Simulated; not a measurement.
A nudged elastic band was laid between two geometries of BBrH₅NSi (9 atoms, charge 0, multiplicity 1).

All numbers below come from an electronic-structure code, RKS PBE-D4/def2-SVP.

- movable images: 9
- climbing image: yes
- spring: 5.0 eV/Å²
- optimiser: quadratic models (default)
- start path: through a guess of the saddle point
- force threshold: 0.03 eV/Å
- iteration limit: 60
- end points: relaxed

First end point:

```xyz
9
Properties=species:S:1:pos:R:3
B -0.684 1.198 -0.789
Si 0.620 -0.099 -0.118
N 0.552 -0.842 1.423
Br -1.132 -0.771 -1.755
H -0.361 1.962 -1.675
H -1.622 1.450 -0.058
H 1.866 -0.605 -0.780
H 1.054 -1.701 1.654
H -0.204 -0.639 2.080
```

Last end point:

```xyz
9
Properties=species:S:1:pos:R:3
B -0.496 1.471 -0.764
Si 0.318 -0.278 -1.021
N 0.609 -0.796 0.914
Br -1.163 -2.017 -1.388
H -1.126 2.014 -1.655
H -0.002 2.203 0.090
H 0.957 0.021 1.442
H 1.279 -1.570 1.032
H -0.286 -1.095 1.334
```

(1) What changes between the two ends?

(2) What energy profile does the band end with?

(3) What is the geometry of the highest image?

Answers

(1) Bonds broken: B1–Br4, Si2–H7. Bonds formed: N3–H7.

(2) It converged. The highest image is number 6 of 0 to 10, 61.6 kcal/mol above the first end and 32.4 kcal/mol above the last; the last end lies 29.2 kcal/mol above the first. Neighbouring images differ by up to 1.2 eV, so the band resolves the path poorly. A vibrational analysis at the climbing image gives one clearly imaginary mode, 1337i cm⁻¹: a first-order saddle point. The orbitals stay closed-shell, which can raise the energy where a bond breaks towards radicals; this wasn't checked here.

```csv
image,path coordinate (Å),energy (kcal/mol),B1–Br4 (Å),Si2–H7 (Å),N3–H7 (Å)
0,0.00,0.0,2.24,1.50,2.58
1,0.63,3.6,2.73,1.50,2.61
2,1.26,6.8,3.18,1.50,2.60
3,1.89,9.1,3.43,1.50,2.59
4,2.52,12.7,3.58,1.50,2.46
5,3.15,33.8,3.67,1.52,2.02
6,3.79,61.6,3.73,1.68,1.41
7,4.33,40.0,3.78,2.09,1.05
8,4.87,31.3,3.71,2.44,1.03
9,5.41,29.5,3.62,2.56,1.03
10,5.95,29.2,3.61,2.56,1.03
```

(3) 
```xyz
9
Properties=species:S:1:pos:R:3
B -0.612 1.478 -0.689
Si 0.085 -0.310 -0.660
N 0.435 -0.850 1.093
Br -0.665 -2.063 -1.865
H -1.002 2.012 -1.707
H -0.357 2.147 0.299
H 1.379 -0.087 0.384
H 1.007 -1.691 1.222
H -0.181 -0.684 1.905
```

Time of the run: 4.4 min on 2 threads of Arm Neoverse V1, with other jobs on the host, peak memory 0.15 GiB.
